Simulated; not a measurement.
CH$_{6}$BNS, SMILES `BNCS`. Charge 0, multiplicity 1.

```xyz
10

B     0.700   -1.500   -0.483
N    -0.249   -0.519   -0.236
C    -0.090    0.612    0.631
S    -0.039    2.228   -0.204
H     1.755   -1.433    0.079
H     0.431   -2.384   -1.242
H    -1.135   -0.545   -0.718
H     0.868    0.522    1.142
H    -0.875    0.650    1.389
H    -1.365    2.370   -0.358
```

Task: Give the diagnostics of a CCSD(T)/def2-TZVPP run (frozen core, the Gaussian-basis code of the program). (Best estimate.)

Result: The calculation gave: T1 = 0.0125, largest single amplitude 0.026, largest double 0.024, (T) share of the correlation energy 4.0 %, 9 CCSD cycles. The RHF solution is stable towards an unrestricted one. T1 lies under the customary mark of 0.02 for closed shells.
